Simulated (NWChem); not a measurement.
|  | SMILES | formula | geometry optimised at |
|---|---|---|---|
| A | [Ge]([NH2])[OH] | GeNH3O, singlet | PBE0/def2-SVP |
| B | [AlH2][I] | AlH2I | PBE0/def2-SVP |
| C | [Sn]([NH2])[OH] | SnNH3O, singlet | PBE0/def2-SVP |
| D | [BeH][I] | BeHI | PBE0/def2-SVP |

Problem. Rank by lowest singlet excitation energy, lowest first, as NWChem gives it at PBE/def2-SVPD, TDA; def2 core potentials past Kr. Flexible species stand in one conformer each, which need not be the lowest.

Solution. B (3.93 eV), C (4.64 eV), D (5.25 eV), A (5.51 eV)
